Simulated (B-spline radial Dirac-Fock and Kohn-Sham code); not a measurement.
## Compton profile of Lr⁶⁺

System: the Lr⁶⁺ ion, configuration [Rn] 5f11.

Calculated with an atomic code on a B-spline grid, using the impulse approximation on configuration-average Dirac-Fock orbitals. pz is in atomic units of momentum; subshell profiles are per electron, for a selection of subshells; open shells are spread over both j values by their weights.

```
 pz   J total   J 3d5/2   J 4p1/2   J 4f7/2   J 6p3/2
  0     8.533    0.0219    0.0593    0.0390     0.321
0.2     8.500    0.0219    0.0593    0.0390     0.321
0.3     8.455    0.0219    0.0593    0.0390     0.320
0.4     8.391    0.0219    0.0593    0.0390     0.317
0.5     8.303    0.0219    0.0593    0.0390     0.312
0.6     8.193    0.0219    0.0593    0.0390     0.305
0.8     7.903    0.0219    0.0593    0.0390     0.279
  1     7.539    0.0219    0.0593    0.0390     0.239
1.2     7.136    0.0219    0.0592    0.0390     0.191
1.4     6.734    0.0219    0.0592    0.0390     0.143
1.6     6.364    0.0219    0.0591    0.0390     0.101
1.8     6.040    0.0219    0.0589    0.0390    0.0677
  2     5.760    0.0219    0.0587    0.0390    0.0449
2.5     5.181    0.0219    0.0580    0.0390    0.0218
  3     4.638    0.0219    0.0568    0.0390    0.0197
  4     3.541    0.0219    0.0527    0.0389    0.0148
  5     2.697    0.0219    0.0464    0.0384   0.00623
  7     1.870    0.0218    0.0300    0.0354   0.00214
 10     1.250    0.0210    0.0108    0.0262   0.00123
 15    0.6448    0.0174   0.00435    0.0107  0.000241
 20    0.3739    0.0121   0.00368   0.00355  0.000184
 30    0.1545   0.00418  0.000733  0.000371  2.45e-05
 40   0.07625   0.00122  0.000247  4.65e-05  1.69e-05
 60   0.02569  0.000114  0.000192  1.44e-06  8.02e-06
100  0.006499  2.67e-06  4.15e-05    < 1e-6    < 1e-6
```

J(0) = 8.533. The 6p3/2 subshell gives the largest part, 15 %.

Mean momentum ⟨p⟩ by subshell (a.u.): 1s1/2 142, 2s1/2 50.0, 2p1/2 64.2, 2p3/2 47.3, 3s1/2 24.1, 3p1/2 28.6, 3p3/2 23.6, 3d3/2 28.3, 3d5/2 27.0, 4s1/2 13.0, 4p1/2 14.7, 4p3/2 12.6, 4d3/2 14.3, 4d5/2 13.7, 4f5/2 15.2, 4f7/2 15.0, 5s1/2 6.81, 5p1/2 7.36, 5p3/2 6.39, 5d3/2 6.63, 5d5/2 6.36, 5f5/2 5.74, 5f7/2 5.60, 6s1/2 3.08, 6p1/2 3.20, 6p3/2 2.69.
